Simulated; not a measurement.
Species: As13In13H30 nanodot, charge 0, multiplicity 1, gas phase. Level: PBE-D3(BJ)/def2-SVP. def2 core potentials replace the inner electrons of In. The geometry has C3v symmetry (within 0.05 Å) and had no frequency check at the DFT level, so a distortion to lower symmetry isn't ruled out. 1 Ha = 27.2114 eV.

```json
[
 {"state (all at the geometry of the parent)": "parent, N electrons", "total energy (Ha)": "-31548.92440"},
 {"state (all at the geometry of the parent)": "N − 1 electrons", "total energy (Ha)": "-31548.66833"},
 {"state (all at the geometry of the parent)": "N + 1 electrons", "total energy (Ha)": "-31548.98053"}
]
```

The Kohn–Sham HOMO–LUMO gap of the parent is 2.92 eV, and the atom farthest from the centroid lies 6.9 Å from it.

Task: Work out the vertical ionisation energy, the vertical electron affinity and the fundamental gap. Read what the fundamental gap exceeds the Kohn–Sham gap by as a charging energy e²/C, and give C and the radius of a conducting sphere of that capacitance.

Result: IE = E(N − 1) − E(N) = 0.25607 Ha = 6.97 eV. EA = E(N) − E(N + 1) = 0.05613 Ha = 1.53 eV. Both are measured against an electron at rest far away. Fundamental gap IE − EA = 5.44 eV. The basis has no diffuse functions, which puts the anion too high, so the affinity is too small and the gap too large. Charging energy U = 5.44 − 2.92 = 2.52 eV. C = e²/U = 0.1602 aF·eV / 2.52 eV = 0.064 aF. A sphere has C = 4πε₀R, so R = 14.40 eV·Å / U = 5.7 Å, against 6.9 Å to the farthest nucleus. The reading is a model: it holds as far as a semilocal functional adds the electron as a classical charge, and a dielectric around the species lowers U.
